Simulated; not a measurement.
Reactions of C$_{2}$H$_{4}$SiZn, SMILES `[ZnH][C]1=C[SiH2]1`.

Gas-phase electronic energies from the program, PBE0-D4/def2-TZVP geometries. CCSD(T)/CBS adds triple-zeta CCSD(T) − MP2 to the extrapolated MP2 energy (def2 sets, frozen cores). This one scheme is used for every species. Functionals use def2-TZVPP. Scalar relativity is left out up to krypton. Each species was taken in one conformer, which may not be the lowest.

```
                                                                    reaction  CCSD(T)/CBS(def2) (kcal/mol)
`[ZnH][C]1=C[SiH2]1` + `FC([SiH3])S` → `F[CH]([SiH3])[ZnH]` + `SC1=C[SiH2]1`                           5.7
                        `[ZnH][C]1=C[SiH2]1` + H₂ → `C1=C[SiH2]1` + `[ZnH2]`                           1.0
           `[ZnH][C]1=C[SiH2]1` + `BN(C)C` → `B[N](C)[ZnH]` + `CC1=C[SiH2]1`                         -10.0
                  `[ZnH][C]1=C[SiH2]1` + CH₃SH → `C[S][ZnH]` + `C1=C[SiH2]1`                             ?
```

(1) Fill in the missing values. (Best estimate.)

Largest T1 diagnostic: 0.016, for `[ZnH2]`.

## Answers

(1) Computed: `[ZnH][C]1=C[SiH2]1` + CH₃SH → `C[S][ZnH]` + `C1=C[SiH2]1`: -16.4 kcal/mol.

Wall-clock times of runs on species here (2 to 12 atoms): PBE0-D4/def2-TZVPP single point (12 runs), 0.05 to 6 s each; PBE0-D4/def2-TZVP vibrational analysis (10 runs), 0.15 s to 5 min each. They ran on 2 to 4 threads of various AMD EPYC, Arm Neoverse and Intel Xeon processors (where recorded). Some hosts were shared with other jobs. The program was a development build.
